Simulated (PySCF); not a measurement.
Cl2Sn, triplet, at a GFN2-xTB geometry (such geometries of metal compounds can be far from the true shape) (the spin is typed, not shown lowest) (core potentials on Sn).

Input for PySCF:
```python
from pyscf import gto, scf, dft

mol = gto.M(
    atom='''
Sn    0.00993257   -0.00944619    0.58952790
Cl    1.24741626    1.57493270   -0.86320274
Cl   -1.27662969   -1.54714980   -0.87070284
''',
    basis='def2-svp',
    ecp={'Sn': 'def2-svp'},
    spin=2,
    verbose=3,
)

mf = dft.UKS(mol)
mf.xc = 'pbe'
mf.kernel()
```

### Question
What does this run give for the number of basis functions, <S^2>, nuclear repulsion energy, HOMO energy, Mulliken (on the basis functions themselves) charges in atom order, dipole moment?

### Answer

```json
{
 "number_of_basis_functions": "62",
 "<S^2>": "2.003",
 "nuclear_repulsion_energy": "197.6778 Eh",
 "HOMO energy": "-4.17 eV",
 "Mulliken (on the basis functions themselves) charges in atom order": "Sn1 0.38, Cl2 -0.19, Cl3 -0.19",
 "dipole_moment": "2.06 D"
}
```

These values belong to the state on which the SCF converged, which isn't shown to be the lowest.
